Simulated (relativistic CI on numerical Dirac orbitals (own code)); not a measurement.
One change at a time: Sg59+

Base calculation: Dirac-Coulomb-Breit CI, orbitals from a KLI potential per configuration, model QED, unscaled Slater integrals.

Configurations in the expansion (outside the closed core [Ar] 3d10): 4s2.4p6.4d10.4f, 4s2.4p6.4d9.4f2, 4s2.4p5.4d10.4f2, 4s2.4p6.4d10.5s, 4s2.4p4.4d10.4f3, 4s2.4p6.4d10.5p, 4s.4p6.4d10.4f2, 4s2.4p6.4d9.4f.5s, 4s2.4p6.4d8.4f2.5s, 4s2.4p6.4d10.5d, 4s2.4p6.4d9.5s2, 4s2.4p6.4d9.4f.5p, 4s2.4p6.4d10.5f, 4p6.4d10.4f3, 4s2.4p6.4d9.5s.5p, 4s2.4p6.4d10.5g. Levels of other configurations are missing.

Variants: (1) valence Slater integrals scaled by 0.9; (2) Breit term removed. Shifts of the energy above 4s2.4p6.4d10.4f 2F°_5/2, in eV, for the lowest level and the first level of each name with at least 55 % of one term (blank where a level changes its place among those of its configuration and J or its character, or is not in the variant):

```
                  Level     Base    Δ(1)    Δ(2)
4s2.4p6.4d10.4f 2F°_5/2    0.000   0.000   0.000
4s2.4p6.4d10.4f 2F°_7/2   34.552   0.000  +1.054
 4s2.4p6.4d9.4f2 4F_3/2  354.952  +1.845  +1.140
4s2.4p6.4d9.4f2 4K_15/2  391.383  +1.277  +3.163
4s2.4p6.4d9.4f2 2L_17/2  398.570  +0.577  +3.732
 4s2.4p6.4d9.4f2 2D_3/2  400.087  +0.506  +2.125
4s2.4p6.4d9.4f2 2K_15/2  412.217  -0.593  +3.306
4s2.4p6.4d9.4f2 2I_13/2  414.149  -0.782  +3.057
4s2.4p6.4d9.4f2 4K_17/2  425.800  +1.086  +4.346
 4s2.4p6.4d9.4f2 2F_7/2  428.954          +3.333
```

At this charge energies of transitions that change n are usually good to better than 1 %, and those within a shell (Δn = 0) to a few per cent.

Ionisation energy from the two ground configurations alone: base 3641.89 eV; Breit term removed 3643.51 eV.

LS names give the leading component of a level, which can be under half, so a name can repeat, a term be missing and a line seem to break the LS rules.

Time and hardware: 3 timed runs behind this needed 1.3 to 1.5 s of wall time each, on one thread (processor not recorded).
